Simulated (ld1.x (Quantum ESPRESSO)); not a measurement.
# PBEsol RRKJ dataset for arsenic, scalar-relativistic all-electron reference.

ld1.x (Quantum ESPRESSO) 7.5 was run on this input:

```
&input
   title='As', zed=33., rel=1, dft='PBESOL', iswitch=3,
   config='[Ar] 3d10 4s2 4p2',
   nld=3, rlderiv=0.70, eminld=-17.0, emaxld=5.0, deld=0.04
 /
 &inputp
   pseudotype=2, tm=.false., rho0=0.02, lloc=-1, rcloc=0.50,
   nlcc=.false.,
   file_pseudopw='As.UPF', file_wfcaegen='ae.wfc', file_wfcncgen='nc.wfc', file_beta='beta', file_chi='chi'
 /
3
3S  1  0   2.00   0.00  0.65  0.65  0.0
3P  2  1   6.00   0.00  0.65  0.65  0.0
3D  3  2  10.00   0.00  0.65  0.65  0.0
 &test
   configts(1)='3s2 3p6 3d10 4s2 4p2'
 /
```

Command:

```bash
ld1.x < As.in > As.out
```

Resulting log (shortened: banner, matrices, multipoles, cross overlaps and the repeated all-electron block are left out):

```
Program LD1 v.7.5
     --------------------------- All-electron run ----------------------------

     As
     scalar relativistic calculation

     atomic number is 33.00
     dft =PBESOL   lsd =0 sic =0 latt =0  beta=0.20 tr2=1.0E-14
     Exchange-correlation= PBESOL
                           (   1   4  10   8   0   0   0)
     mesh =1209 r(mesh) =  99.83237 a.u. xmin = -7.00 dx = 0.01250
     1 Ry =  13.60569312 eV, c = 137.03599908

     n l     nl                  e(Ry)          e(Ha)          e(eV)
     1 0     1S 1( 2.00)      -861.4001      -430.7000    -11719.9453
     2 0     2S 1( 2.00)      -109.9080       -54.9540     -1495.3750
     2 1     2P 1( 6.00)       -96.4905       -48.2453     -1312.8201
     3 0     3S 1( 2.00)       -14.6770        -7.3385      -199.6911
     3 1     3P 1( 6.00)       -10.5287        -5.2644      -143.2508
     3 2     3D 1(10.00)        -3.7048        -1.8524       -50.4069
     4 0     4S 1( 2.00)        -1.7185        -0.8593       -23.3819
     4 1     4P 1( 2.00)        -0.9817        -0.4908       -13.3562

     final scf error:  2.2E-16 reached in  37 iterations

     Etot =   -4517.742078 Ry,   -2258.871039 Ha,  -61467.012316 eV

     Ekin =    4604.346890 Ry,    2302.173445 Ha,   62645.330817 eV
     Encl =  -10870.819290 Ry,   -5435.409645 Ha, -147905.031255 eV
     Eh   =    1912.176119 Ry,     956.088060 Ha,   26016.481477 eV
     Exc  =    -163.445797 Ry,     -81.722898 Ha,   -2223.793355 eV

     normalization and overlap integrals

     s(1S/1S) =  1.000000  <r> =   0.0455  <r2> =    0.0028  r(max) =   0.0299
     s(2S/2S) =  1.000000  <r> =   0.2029  <r2> =    0.0485  r(max) =   0.1701
     s(2P/2P) =  1.000000  <r> =   0.1773  <r2> =    0.0385  r(max) =   0.1358
     s(3S/3S) =  1.000000  <r> =   0.5987  <r2> =    0.4132  r(max) =   0.5239
     s(3P/3P) =  1.000000  <r> =   0.6175  <r2> =    0.4482  r(max) =   0.5239
     s(3D/3D) =  1.000000  <r> =   0.6775  <r2> =    0.5802  r(max) =   0.4740
     s(4S/4S) =  1.000000  <r> =   1.8738  <r2> =    4.0150  r(max) =   1.5936
     s(4P/4P) =  1.000000  <r> =   2.3054  <r2> =    6.1591  r(max) =   1.8984

     ------------------------ End of All-electron run ------------------------

     --------------------- Generating NC pseudopotential ---------------------

      Generating local potential from pseudized AE potential:
      Matching radius rcloc =   0.5000

      Local pseudo, rcloc= 0.498 Estimated cut-off energy=    97.24 Ry

      Wfc   3S  rcut= 0.656  Estimated cut-off energy=      112.28 Ry
      Using 4 Bessel functions for this wfc, rho(0) = 0.020
      This function has    0 nodes for 0 < r <    0.656

      Wfc   3P  rcut= 0.656  Estimated cut-off energy=      411.32 Ry
      This function has    0 nodes for 0 < r <    0.656

      Wfc   3D  rcut= 0.656  Estimated cut-off energy=      539.24 Ry
      This function has    0 nodes for 0 < r <    0.656

     ------------------- End of pseudopotential generation -------------------

     Computing logarithmic derivative in   0.70276
     Message from routine run_pseudo:
     Warning: convergence not achieved
     Computing logarithmic derivative in   0.70276
     Computing the partial wave expansion
     R is outside the sphere for l=    0 j= 0.00
     R is outside the sphere for l=    1 j= 0.00
     R is outside the sphere for l=    2 j= 0.00

     ---------------------- Testing the pseudopotential ----------------------

     As
     scalar relativistic calculation

     atomic number is 33.00   valence charge is 23.00
     dft =PBESOL   lsd =0 sic =0 latt =0  beta=0.20 tr2=1.0E-14
     mesh =1209 r(mesh) =  99.83237 xmin = -7.00 dx = 0.01250

     n l     nl             e AE (Ry)        e PS (Ry)    De AE-PS (Ry)
     1 0     3S   1( 2.00)      -14.67702      -14.67723        0.00021
     2 1     3P   1( 6.00)      -10.52874      -10.52898        0.00024
     3 2     3D   1(10.00)       -3.70484       -3.70489        0.00005
     2 0     4S   1( 2.00)       -1.71853       -1.76578        0.04724  !
     3 1     4P   1( 2.00)       -0.98166       -0.98516        0.00350

     eps = 1.3E-12  iter =201

     Etot =   -4517.742078 Ry,   -2258.871039 Ha,  -61467.012316 eV
     Etotps =  -661.294718 Ry,    -330.647359 Ha,   -8997.372992 eV

     Ekin =     425.339502 Ry,     212.669751 Ha,    5787.038739 eV
     Encl =   -1606.324575 Ry,    -803.162288 Ha,  -21855.159224 eV
     Ehrt =     542.553572 Ry,     271.276786 Ha,    7381.817397 eV
     Ecxc =     -52.299408 Ry,     -26.149704 Ha,    -711.569690 eV
     Epseu=      29.436191 Ry,      14.718096 Ha,     400.499785 eV

     ---------------------- End of pseudopotential test ----------------------
```

Generation and configuration tests took about 3.7 s on one core of a shared server CPU.

Transferability test of the new file with ld1.x, input:

```
&input
   title='As', zed=33., rel=1, dft='PBESOL', iswitch=2,
   config='[Ar] 3d10 4s2 4p2'
 /
 &test
   file_pseudo='As.UPF', nconf=8,
   configts(1)='3s2 3p6 3d10 4s2 4p2',
   configts(2)='3s2 3p6 3d10 4s2 4p3',
   configts(3)='3s2 3p6 3d10 4s2 4p1',
   configts(4)='3s2 3p6 3d10 4s2 4p0',
   configts(5)='3s2 3p5 3d10 4s2 4p3',
   configts(6)='3s2 3p6 3d9 4s2 4p4',
   configts(7)='3s1 3p6 3d10 4s2 4p3',
   configts(8)='3s2 3p6 3d10 4s1 4p4'
 /
```

```bash
ld1.x < As.test.in > As.test.out
```

Pseudopotential blocks of its output, shortened (energy terms left out; the distinct warnings before each block abridged to one line each):

```
     Warning: convergence not achieved
     ---------------------- Testing the pseudopotential ----------------------

     n l     nl             e AE (Ry)        e PS (Ry)    De AE-PS (Ry)
     1 0     3S   1( 2.00)      -14.67702      -14.67723        0.00021
     2 1     3P   1( 6.00)      -10.52874      -10.52898        0.00024
     3 2     3D   1(10.00)       -3.70484       -3.70489        0.00005
     2 0     4S   1( 2.00)       -1.71853       -1.76578        0.04724  !
     3 1     4P   1( 2.00)       -0.98166       -0.98516        0.00350

     eps = 1.5E-13  iter =201

     Etot =   -4517.742078 Ry,   -2258.871039 Ha,  -61467.012316 eV
     Etotps =  -661.294718 Ry,    -330.647359 Ha,   -8997.372992 eV

     ---------------------- End of pseudopotential test ----------------------

          ---------------------- Testing the pseudopotential ----------------------

     n l     nl             e AE (Ry)        e PS (Ry)    De AE-PS (Ry)
     1 0     3S   1( 2.00)      -13.95782      -13.95634       -0.00148
     2 1     3P   1( 6.00)       -9.80962       -9.80819       -0.00143
     3 2     3D   1(10.00)       -2.98719       -2.98539       -0.00180
     2 0     4S   1( 2.00)       -1.06594       -1.10774        0.04180  !
     3 1     4P   1( 3.00)       -0.38192       -0.38366        0.00174

     eps = 4.1E-15  iter = 94

     Etot =   -4518.415180 Ry,   -2259.207590 Ha,  -61476.170341 eV
     Etotps =  -661.970525 Ry,    -330.985262 Ha,   -9006.567817 eV
     dEtot_ae =      -0.673102 Ry
     dEtot_ps =      -0.675807 Ry,   Delta E=       0.002705 Ry

     ---------------------- End of pseudopotential test ----------------------

          Warning: convergence not achieved
     ---------------------- Testing the pseudopotential ----------------------

     n l     nl             e AE (Ry)        e PS (Ry)    De AE-PS (Ry)
     1 0     3S   1( 2.00)      -15.52944      -15.53088        0.00145
     2 1     3P   1( 6.00)      -11.38086      -11.38228        0.00142
     3 2     3D   1(10.00)       -4.55372       -4.55531        0.00159
     2 0     4S   1( 2.00)       -2.46148       -2.51548        0.05400  !
     3 1     4P   1( 1.00)       -1.66813       -1.67327        0.00514  !

     eps = 7.2E-13  iter =201

     Etot =   -4516.423421 Ry,   -2258.211711 Ha,  -61449.071082 eV
     Etotps =  -659.971519 Ry,    -329.985759 Ha,   -8979.369956 eV
     dEtot_ae =       1.318656 Ry
     dEtot_ps =       1.323199 Ry,   Delta E=      -0.004542 Ry

     ---------------------- End of pseudopotential test ----------------------

          ---------------------- Testing the pseudopotential ----------------------

     n l     nl             e AE (Ry)        e PS (Ry)    De AE-PS (Ry)
     1 0     3S   1( 2.00)      -16.48991      -16.49184        0.00193
     2 1     3P   1( 6.00)      -12.34076      -12.34256        0.00181
     3 2     3D   1(10.00)       -5.50826       -5.51079        0.00253
     2 0     4S   1( 2.00)       -3.26783       -3.32961        0.06178  !
     3 1     4P   1( 0.00)       -2.41608       -2.42232        0.00624  !

     eps = 8.9E-15  iter = 50

     Etot =   -4514.385827 Ry,   -2257.192914 Ha,  -61421.348207 eV
     Etotps =  -657.927882 Ry,    -328.963941 Ha,   -8951.564858 eV
     dEtot_ae =       3.356250 Ry
     dEtot_ps =       3.366836 Ry,   Delta E=      -0.010586 Ry

     ---------------------- End of pseudopotential test ----------------------

          ---------------------- Testing the pseudopotential ----------------------

     n l     nl             e AE (Ry)        e PS (Ry)    De AE-PS (Ry)
     1 0     3S   1( 2.00)      -15.59968      -15.58096       -0.01871  !
     2 1     3P   1( 5.00)      -11.43508      -11.41460       -0.02048  !
     3 2     3D   1(10.00)       -4.56053       -4.54724       -0.01329  !
     2 0     4S   1( 2.00)       -1.92816       -1.99032        0.06216  !
     3 1     4P   1( 3.00)       -1.12126       -1.12412        0.00285

     eps = 6.9E-15  iter = 64

     Etot =   -4507.816590 Ry,   -2253.908295 Ha,  -61331.969173 eV
     Etotps =  -651.377846 Ry,    -325.688923 Ha,   -8862.447082 eV
     dEtot_ae =       9.925488 Ry
     dEtot_ps =       9.916871 Ry,   Delta E=       0.008616 Ry

     ---------------------- End of pseudopotential test ----------------------

          ---------------------- Testing the pseudopotential ----------------------

     n l     nl             e AE (Ry)        e PS (Ry)    De AE-PS (Ry)
     1 0     3S   1( 2.00)      -14.79440      -14.77905       -0.01535  !
     2 1     3P   1( 6.00)      -10.62872      -10.61457       -0.01415  !
     3 2     3D   1( 9.00)       -3.77197       -3.75338       -0.01859  !
     2 0     4S   1( 2.00)       -1.23146       -1.28789        0.05643  !
     3 1     4P   1( 4.00)       -0.47492       -0.47657        0.00165

     eps = 3.4E-15  iter = 66

     Etot =   -4515.468225 Ry,   -2257.734112 Ha,  -61436.074975 eV
     Etotps =  -659.034165 Ry,    -329.517083 Ha,   -8966.616612 eV
     dEtot_ae =       2.273853 Ry
     dEtot_ps =       2.260552 Ry,   Delta E=       0.013300 Ry

     ---------------------- End of pseudopotential test ----------------------

          ---------------------- Testing the pseudopotential ----------------------

     n l     nl             e AE (Ry)        e PS (Ry)    De AE-PS (Ry)
     1 0     3S   1( 1.00)      -15.61669      -15.59959       -0.01710  !
     2 1     3P   1( 6.00)      -11.45101      -11.43252       -0.01850  !
     3 2     3D   1(10.00)       -4.57780       -4.56349       -0.01431  !
     2 0     4S   1( 2.00)       -1.92907       -1.99146        0.06240  !
     3 1     4P   1( 3.00)       -1.12153       -1.12443        0.00290

     eps = 5.5E-15  iter = 51

     Etot =   -4503.651052 Ry,   -2251.825526 Ha,  -61275.294149 eV
     Etotps =  -647.211126 Ry,    -323.605563 Ha,   -8805.755972 eV
     dEtot_ae =      14.091025 Ry
     dEtot_ps =      14.083591 Ry,   Delta E=       0.007434 Ry

     ---------------------- End of pseudopotential test ----------------------

          ---------------------- Testing the pseudopotential ----------------------

     n l     nl             e AE (Ry)        e PS (Ry)    De AE-PS (Ry)
     1 0     3S   1( 2.00)      -14.08289      -14.09758        0.01469  !
     2 1     3P   1( 6.00)       -9.93414       -9.94871        0.01457  !
     3 2     3D   1(10.00)       -3.10854       -3.12242        0.01388  !
     2 0     4S   1( 1.00)       -1.13045       -1.17899        0.04854  !
     3 1     4P   1( 4.00)       -0.42923       -0.43379        0.00456

     eps = 7.2E-15  iter = 59

     Etot =   -4517.722472 Ry,   -2258.861236 Ha,  -61466.745572 eV
     Etotps =  -661.235756 Ry,    -330.617878 Ha,   -8996.570778 eV
     dEtot_ae =       0.019605 Ry
     dEtot_ps =       0.058962 Ry,   Delta E=      -0.039356 Ry

     ---------------------- End of pseudopotential test ----------------------
```
